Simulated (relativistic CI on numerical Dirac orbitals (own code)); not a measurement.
# Sensitivity of the levels of Lr²⁴⁺ to α and to the nuclear radius

Calculated at this level of theory: Dirac-Coulomb-Breit CI, orbitals from a KLI potential per configuration, derivatives by finite differences, unscaled Slater integrals, QED left out (own radial code, finite nucleus).

Configurations in the expansion (outside the closed core [Xe] 4f14): 5d¹⁰5f, 5d¹⁰6p, 5d⁹5f², 5d⁹6s², 5d¹⁰6d, 5d⁹5f6s, 5d⁹6s6p, 5d¹⁰6f. Levels of other configurations are missing.

With x = (α/α₀)² − 1 an excitation energy changes as ω = ω₀ + qx; K = 2q/ω₀ is the relative enhancement. Terms are leading LS components, so labels can repeat. The field-shift factor is F = δν/δ⟨r²⟩ for the transition from the lowest level.

Lowest level 5d¹⁰5f ²F°5/2.

| Level | ω₀ (cm⁻¹) | q (cm⁻¹) | K | F (GHz/fm²) |
| --- | --- | --- | --- | --- |
| 5d¹⁰5f ²F°7/2 | 35526 | 29760 | 1.68 | 13.1 |
| 5d¹⁰6p ²P°1/2 | 267705 | -741500 | -5.54 | 724 |
| 5d¹⁰6p ²P°3/2 | 633799 | -168000 | -0.53 | 129 |
| 5d¹⁰6d ²D3/2 | 1110262 | -142300 | -0.256 | 128 |
| 5d¹⁰6d ²D5/2 | 1172436 | -96650 | -0.165 | 233 |
| 5d⁹5f6s ⁴P°1/2 | 1204155 | -847100 | -1.41 | 4100 |
| 5d⁹5f6s ⁴P°3/2 | 1219408 | -842400 | -1.38 | 4100 |
| 5d⁹5f6s ²P°1/2 | 1232630 | -833500 | -1.35 | 4040 |
| 5d⁹6s² ²D5/2 | 1241291 | -980400 | -1.58 | 6630 |
| 5d⁹5f6s ⁴D°5/2 | 1243928 | -843400 | -1.36 | 4110 |
| 5d⁹5f² ⁴F3/2 | 1244044 | -6409 | -0.0103 | 127 |
| 5d⁹5f6s ⁴H°11/2 | 1245784 | -845900 | -1.36 | 4100 |
| 5d⁹5f² ⁴F5/2 | 1245937 | -651000 | -1.05 | 1310 |

At this charge transitions that keep the count of f electrons are usually good to a few per cent. Terms inside the open d or f shell come out 10 to 20 % too wide with unscaled integrals. Levels that differ in their count of f electrons can be misplaced by several ten thousand cm⁻¹, since the correlation energy of f electrons is missing or only estimated; rates across such gaps can be off by orders of magnitude.
